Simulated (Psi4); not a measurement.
C5H4N (SMILES [c]1cccnc1), doublet, at a GFN2-xTB geometry.

Here is a job for Psi4.
```
memory 2 GB

molecule mol {
0 2
  N    -0.015803   -0.054138    1.345633
  C     0.016158   -0.057482   -1.396115
  C    -0.005650    1.080388    0.678672
  C    -0.010739   -1.214501    0.702801
  C     0.005227   -1.215119   -0.666583
  C     0.010635    1.153084   -0.704944
  H     0.028732   -0.070150   -2.476878
  H    -0.010859    1.976247    1.286408
  H    -0.019692   -2.106622    1.310406
  H     0.018654    2.101265   -1.222354
}

set basis 6-31g*
set reference uks

energy('pbe')
print_variables()
```

### Question
What total energy does PBE/6-31G* run with Psi4 give?

### Answer
-247.2843 Eh

### Question
Give the number of basis functions at the level PBE/6-31G*.

### Answer
98

### Question
Estimate the nuclear repulsion energy that PBE/6-31G* returns for this input.

### Answer
198.6781 Eh

### Question
What is the computed dipole moment (PBE/6-31G*)?

### Answer
1.69 D

These values belong to the state on which the SCF converged, which isn't shown to be the lowest.
